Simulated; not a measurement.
Values are calculated unless marked as measured or tabulated.
Minus the highest occupied eigenvalue as an estimate of the ionisation energy, Ho60+ to Ho66+. The LB94 potential has the -1/r tail that LDA and GGA lack but no energy functional. Code: a radial shooting solver on a logarithmic mesh with Libxc functionals. Model: Dirac Kohn-Sham, LB94 model potential, spin-unpolarised, spherical densities, finite nucleus; open shells fill j = l - 1/2 first; Fermi nuclear charge, rms radius 5.2022 fm.

species  configuration   HOMO  -e(HOMO) (eV)  <r> (bohr)  IE, NIST (eV)    kind
Ho60+     [He] 2s2 2p3  2p3/2        13375.1      0.0768          13417  theory
Ho61+     [He] 2s2 2p2  2p1/2        14633.9      0.0696          14639  theory
Ho62+     [He] 2s2 2p1  2p1/2        14970.5      0.0691          14998  theory
Ho63+         [He] 2s2  2s1/2        15467.8      0.0834          15448  theory
Ho64+         [He] 2s1  2s1/2        15743.0      0.0830        15745.8  theory
Ho65+             [He]  1s1/2          63822      0.0206        63772.4  theory
Ho66+              1s1  1s1/2          64921      0.0205        65137.1  theory

Reference values: NIST Atomic Spectra Database (exp. = measured, semi-emp. = semi-empirical, theory = theoretical value adopted there). Spin polarisation and multiplet splitting are left out.

Beside tabulated values, note that spin-unpolarised runs miss the spin-polarisation part of the exchange energy of open shells.

Timing: 7 timed runs behind this needed 0.01 to 0.04 s of wall time each (median 0.02 s), on one thread (processor not recorded).
